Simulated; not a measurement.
Values are calculated unless marked as measured or tabulated.
The lawrencium ion Lr78+, 25 electrons, occupied as [Ar] 3d7.

Code: a radial shooting solver on a logarithmic mesh with Libxc functionals. Model: scalar-relativistic Kohn-Sham, PBEsol, spin-polarised, spherical densities, finite nucleus; open shells are filled with parallel spins first (spin-orbit coupling, left out, can overturn this in heavy ions); Fermi nuclear charge, rms radius 5.95 fm (estimated from 0.836 A^(1/3) + 0.57 fm).

Energy parts (eV):
| part | energy |
|---|---|
| total | -836949.67 |
| kinetic | 1078145.25 |
| electron-nucleus | -2003203.02 |
| Hartree | 97236.50 |
| exchange-correlation | -9128.39 |

Orbitals (lengths in bohr, moments of r in powers of bohr; r(90%) holds 90 % of the orbital's charge):
1s up: occ. 1; eigenvalue (eV) -159891.3; r(90%) 0.0215; <r^2> 0.0001869; <r> 0.01143
1s down: occ. 1; eigenvalue (eV) -159890.9; r(90%) 0.0215; <r^2> 0.0001869; <r> 0.01143
2s up: occ. 1; eigenvalue (eV) -36134.65; r(90%) 0.0751; <r^2> 0.002729; <r> 0.04776
2s down: occ. 1; eigenvalue (eV) -36116.67; r(90%) 0.0750; <r^2> 0.002727; <r> 0.04774
2p up: occ. 3; eigenvalue (eV) -29890.01; r(90%) 0.0756; <r^2> 0.002612; <r> 0.04611
2p down: occ. 3; eigenvalue (eV) -29873.42; r(90%) 0.0756; <r^2> 0.002609; <r> 0.04609
3s up: occ. 1; eigenvalue (eV) -13460.86; r(90%) 0.177; <r^2> 0.01668; <r> 0.1206
3s down: occ. 1; eigenvalue (eV) -13436.24; r(90%) 0.177; <r^2> 0.01670; <r> 0.1207
3p up: occ. 3; eigenvalue (eV) -11723.74; r(90%) 0.188; <r^2> 0.01841; <r> 0.1260
3p down: occ. 3; eigenvalue (eV) -11700.62; r(90%) 0.188; <r^2> 0.01844; <r> 0.1261
3d up: occ. 5; eigenvalue (eV) -10588.00; r(90%) 0.175; <r^2> 0.01509; <r> 0.1142
3d down: occ. 2; eigenvalue (eV) -10559.41; r(90%) 0.175; <r^2> 0.01513; <r> 0.1143

The highest occupied level is 3d down at -10559.4 eV. The spin density at the nucleus is -495 e/bohr^3 (1s -79, 2s -1115, 3s 699). For comparison, the ionisation energy in NIST's Atomic Spectra Database is 10520 eV (theoretical). In exact Kohn-Sham theory the highest level is minus the ionisation energy, but local and semilocal functionals leave it too shallow, through self-interaction and a potential that decays too fast; potentials with the right tail come closer. The density falls to 0.001 e/bohr^3 at r = 0.44 bohr. Spin moment in Bohr magnetons: 3.

Timing: the calculation behind this needed 0.18 s on one thread (processor not recorded).
